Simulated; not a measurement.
Reactions of C2H4O2, SMILES `COC=O`.

Gas-phase electronic energies from the program, PBE0-D4/def2-TZVP geometries. CBS: MP2 limit from def2 TZ/QZ plus the TZ coupled-cluster correction, frozen cores. This one scheme is used for every species. Functionals use def2-TZVPP. No spin–orbit coupling; open shells (•) take unrestricted orbitals. Each species was taken in one conformer, which may not be the lowest.

```json
{"reaction": "`COC=O` + `C=NC(=N)O` → `C=NC(=N)OC` + `O=CO`", "HF/CBS(def2) (kcal/mol)": "1.1", "LDA (SPW92) (kcal/mol)": "0.5"}
{"reaction": "`COC=O` + `COB(O)F` → `COB(F)OC` + `O=CO`", "HF/CBS(def2) (kcal/mol)": "2.7", "LDA (SPW92) (kcal/mol)": "3.3"}
{"reaction": "`COC=O` + `[CH3][AlH2]` → `[CH3][AlH][CH]=O` + CH₃OH", "HF/CBS(def2) (kcal/mol)": "19.2", "LDA (SPW92) (kcal/mol)": "23.2"}
{"reaction": "`COC=O` + dimethylamine → `CN(C)C=O` + CH₃OH", "HF/CBS(def2) (kcal/mol)": "-1.6", "LDA (SPW92) (kcal/mol)": "-6.9"}
{"reaction": "`COC=O` + `[OH]`• → `CO[C]=O`• + H₂O", "HF/CBS(def2) (kcal/mol)": "-3.2", "LDA (SPW92) (kcal/mol)": "-29.2"}
```

Q: Give the CCSD(T)/CBS values in the same order. (An estimate is asked.)

A: the program gave: 0.6, 3.3, 15.9, -4.3, -19.8 kcal/mol.

Largest T1 diagnostic: 0.020, for `CO[C]=O`•.

Wall times of runs on species here (2 to 12 atoms): PBE0-D4/def2-TZVPP single point (14 runs), 0.2 to 6 s each; PBE0-D4/def2-TZVP vibrational analysis (14 runs), 0.8 s to 3.6 min each. They ran on 2 to 4 threads of various AMD EPYC and Arm Neoverse processors (where recorded). Some hosts were shared with other jobs. The program was a development build.
